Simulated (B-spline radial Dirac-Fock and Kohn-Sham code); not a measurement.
## Fr⁵¹⁺: scattering cross sections and density moments

System: the Fr⁵¹⁺ ion, configuration [Ar] 3d10 4s2 4p6.

These are calculated numbers from a radial atomic solver; the model is relativistic Hartree-Fock (Dirac-Fock) wave functions, averaged over the configuration.

```
Sum of ⟨r⟩                          : 5.814 bohr
Sum of ⟨r²⟩                         : 1.472 bohr²
Sum of ⟨1/r⟩                        : 613.60 per bohr
Langevin diamagnetic susceptibility : -1.17 × 10⁻⁶ cm³/mol
Lamb shielding (α²/3)Σ⟨1/r⟩         : 10890 ppm
```

Coherent scattering is the Thomson cross section weighted by f₀², without anomalous dispersion; incoherent scattering is Klein-Nishina weighted by S. The Lamb formula is the non-relativistic shielding expression. Electron correlation is left out. A dash stands where the photon energy is too low for the impulse approximation behind that column.

```
hν (keV)  coherent (b)  incoherent (b)  incoherent per electron (b)
  8.0478         765.1               –                            –
      10         721.1               –                            –
 17.4793         544.4           3.944                        0.110
      20         491.9           4.614                        0.128
      50         179.8           9.532                        0.265
     100         64.51           12.12                        0.337
     500         3.833           9.809                        0.272
    1000         1.018           7.419                        0.206
```

Incoherent scattering overtakes coherent scattering between 100 and 500 keV.
